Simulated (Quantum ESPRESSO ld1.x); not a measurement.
Species: Cm2+. Configuration: [Rn] 5f8. Calculated with ld1.x of Quantum ESPRESSO 7.5: scalar-relativistic Kohn-Sham, BLYP, spin-unpolarised, spherical densities, point nucleus.

Unscreened Slater integrals over Kohn-Sham orbitals (hartree).

\begin{tabular}{lr}
integral & value \\ \hline
F0(5f,5f) & 0.72139 \\
F2(5f,5f) & 0.35061 \\
F4(5f,5f) & 0.22643 \\
F6(5f,5f) & 0.16537 \\
F0(5f,6p) & 0.58893 \\
F2(5f,6p) & 0.26264 \\
G2(5f,6p) & 0.18165 \\
G4(5f,6p) & 0.13185 \\
F0(5f,6s) & 0.68279 \\
G3(5f,6s) & 0.21866 \\
F0(5f,5d) & 0.86241 \\
F2(5f,5d) & 0.39987 \\
F4(5f,5d) & 0.25554 \\
G1(5f,5d) & 0.47071 \\
G3(5f,5d) & 0.29008 \\
G5(5f,5d) & 0.20676 \\
F0(6p,6p) & 0.52864 \\
F2(6p,6p) & 0.28827 \\
F0(6p,6s) & 0.58185 \\
G1(6p,6s) & 0.35617 \\
F0(6p,5d) & 0.64898 \\
F2(6p,5d) & 0.20988 \\
G1(6p,5d) & 0.059849 \\
G3(6p,5d) & 0.057172 \\
F0(6s,6s) & 0.66344 \\
F0(6s,5d) & 0.78290 \\
G2(6s,5d) & 0.13412 \\
F0(5d,5d) & 1.1142 \\
F2(5d,5d) & 0.58950 \\
F4(5d,5d) & 0.40189 \\
\end{tabular}

Derived for the open shells (J is the average intra-shell exchange parameter used in DFT+U). 5f: F4/F2 = 0.646, F6/F2 = 0.472, J = (286 F2 + 195 F4 + 250 F6)/6435 = 0.02887 hartree.

Timing: the run behind this took 0.93 s on one thread of Intel Xeon at 2.6 GHz. The host was shared with other jobs, which can slow a run.
